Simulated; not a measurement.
Q: Predict a relaxed structure of cis-V(MeOH)2(malonaldehydate)2 (C₈H₁₄O₆V), charge 0, quartet, at PBE-D4/def2-SVP.

A: 
```xyz
29

V     0.1911   -0.0103    0.0822
O    -0.2954   -0.6373    2.1189
C    -1.5339   -0.2358    2.7137
H     0.4486   -0.1843    2.5679
H    -1.5812   -0.5591    3.7755
H    -2.3370   -0.7439    2.1467
H    -1.6827    0.8619    2.6348
O    -1.8290   -0.4133   -0.6175
C    -1.9849   -1.2706   -1.7613
H    -2.2216    0.4619   -0.8094
H    -3.0588   -1.4928   -1.9350
H    -1.4355   -2.1997   -1.5245
H    -1.5289   -0.8193   -2.6668
O     1.9408    0.3734    0.9488
C     2.9325   -0.4557    0.9780
C     2.9507   -1.7711    0.4844
C     1.8546   -2.4041   -0.1438
O     0.7099   -1.8754   -0.3790
H     3.8616   -0.0734    1.4612
H     3.8799   -2.3483    0.6000
H     1.9871   -3.4609   -0.4746
O    -0.5898    1.7699    0.5892
C    -0.6802    2.7883   -0.1960
C    -0.2352    2.8474   -1.5323
C     0.3994    1.7840   -2.2095
O     0.6357    0.6065   -1.7496
H    -1.1559    3.7006    0.2344
H    -0.3695    3.7937   -2.0770
H     0.7276    1.9677   -3.2595
```
The metal has 6 neighbours: O 2.19 Å, O 2.18 Å, O 1.99 Å, O 1.99 Å, O 2.01 Å, O 1.98 Å. This is one stationary point.

Cost: the PBE-D4/def2-SVP relaxation behind this (29 atoms in its input) took 70 s on one NVIDIA H100 GPU, with 2 threads of AMD EPYC 7R13. Command: `dft run in.yaml --threads 2 --pin off --events-out ev --progress --plain --max-ram 20480MiB --backend cuda --devices 0, --max-vram 18GiB`. The host and GPU were shared with other jobs. The program was a development build.
